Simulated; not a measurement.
```yaml
crystal:
  periodic: [false, false, false]
  atoms:
    - {symbol: O, position_ang: [-0.993689, -2.062159, 0.724639]}
    - {symbol: C, position_ang: [-0.719232, -1.270347, -0.150620]}
    - {symbol: Al, position_ang: [0.654111, 1.511199, -0.834039]}
    - {symbol: O, position_ang: [0.654111, 1.461199, -0.884039]}
    - {symbol: H, position_ang: [-1.047465, -1.501660, -1.194594]}
    - {symbol: H, position_ang: [0.735284, 0.635925, 1.872433]}
    - {symbol: H, position_ang: [1.129521, 2.284600, -0.787839]}
basis:
  gaussian: {orbitals: ANO-RCC-VTZP}
hamiltonian: {xc: {name: r2SCANh}, dispersion: d3bj}
```

```sh
$ dft run in.yaml --threads 2 --pin off --events-out ev --progress --plain --max-ram 4352MiB
```

Shortened log:

```
Warning: the engine holds no damping parameters fitted to this dispersion correction and functional, so the run takes those fitted to r2scanh beside the three-body term, which d3bj leaves out (hamiltonian.dispersion, under Limitations)
Functional definition: r2SCANh
1166 factors; their error is unknown
mean field evaluation 1: about 1907.1186 eV, gradient 2.9e2 eV
mean field evaluation 2: about 2724.6048 eV, gradient 3.9e2 eV
mean field evaluation 4: about 3257.7769 eV, gradient 6.4e2 eV
mean field evaluation 8: about 1797.0292 eV, gradient 3.4e1 eV
mean field evaluation 16: about 1791.4435 eV, gradient 3.5e-2 eV
a density is far from that of the atoms, so the factors are made again for it
1259 factors; integrals over basis functions are off by at most 9.5e-4 eV
mean field 1791.44362133 eV, 65.8343387998 hartree, gradient 1.8e-5 eV, S^2 0.000000; 0 other end points of the search recorded, 0 dependent functions left out
reference 1791.44359626 eV, 65.8343378786 hartree; 19, 19 occupied and 147, 147 virtual orbitals, 1259 factors
Total energy: 1791.40818563 eV, 65.8330365620 hartree
Relativity: scalar
```

Task: Something in this input is off. What?

Result: One atom was put on top of another. The calculation finished and met its thresholds. The result belongs to that input, not to the molecule as meant.
